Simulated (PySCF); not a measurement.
C3H12N2SSi3.
Numbering: `[CH3:1][CH2:2][S:3][Si@H:4]([NH2:5])[SiH2:6][SiH2:7][C:8]#[N:9]` (hydrogens: H10, H11, H12 on C1; H13, H14 on C2; H15 on Si4; H16, H17 on N5; H18, H19 on Si6; H20, H21 on Si7)

Structure used (GFN2-xTB), in Å, numbered top down from 1:
```
atom  x, y, z in Å
C1    -3.6103   -0.3314   -0.6050
C2    -2.9795   -0.0072    0.7341
S3    -1.6945    1.2841    0.5969
Si4    0.0134    0.1357   -0.0507
N5     0.1294   -1.1538    1.0845
Si6    1.7809    1.6381   -0.2144
Si7    3.8446    0.5642   -0.2305
C8     3.4627   -1.2178    0.1828
N9     3.1122   -2.2778    0.4487
H10   -2.8772   -0.7684   -1.2793
H11   -4.0091    0.5711   -1.0631
H12   -4.4230   -1.0425   -0.4672
H13   -2.5187   -0.8860    1.1814
H14   -3.7169    0.4045    1.4225
H15   -0.3234   -0.5382   -1.3076
H16    0.8289   -1.8662    0.9404
H17    0.0452   -0.9545    2.0695
H18    1.7106    2.4519   -1.4388
H19    1.8216    2.6277    0.8756
H20    4.5531    0.4580   -1.5095
H21    4.8410    0.9255    0.7838
```

Computed at PBE0/pcSseg-1 (PySCF, non-relativistic), with Q(33S) = −0.0678 b, Q(14N) = 0.02044 b: S3, 33S (I = 3/2): χzz = 33.93 MHz, η = 0.929; N5, 14N (I = 1): χzz = -4.117 MHz, η = 0.268; N9, 14N (I = 1): χzz = -5.296 MHz, η = 0.036.

(1) Where would the pure quadrupole (NQR) lines of 33S at S3 fall for the rigid, isolated species?

(2) Find the zero-field quadrupole resonance frequencies of 14N at N5.

(3) Find the zero-field quadrupole resonance frequencies of 14N at N9.

Results:

(1) From ν = (|χ|/2)√(1 + η²/3): ν = 19.25 MHz (sulfur bonded to C and Si).

(2) From ν± = (3/4)|χ|(1 ± η/3) and ν0 = |χ|η/2: ν+ 3.363 MHz, ν− 2.812 MHz, ν0 0.551 MHz (silicon-bound nitrogen).

(3) From ν± = (3/4)|χ|(1 ± η/3) and ν0 = |χ|η/2: ν+ 4.020 MHz, ν− 3.924 MHz, ν0 0.095 MHz (cyano nitrogen).

In a crystal, neighbours and librations shift these lines. GFN2-xTB bond lengths can be off by several hundredths of an ångström, more for odd bonds, and the gradients follow them. With a basis this small, the couplings can be 20 % off.

These values come from a run that also computed NMR shieldings. Hardware: one thread, Intel Xeon at 2.50 GHz (x86_64), on a shared host. Cost: 2.3 min of wall time, 1.0 GiB resident at most.

One conformer stands for the species.
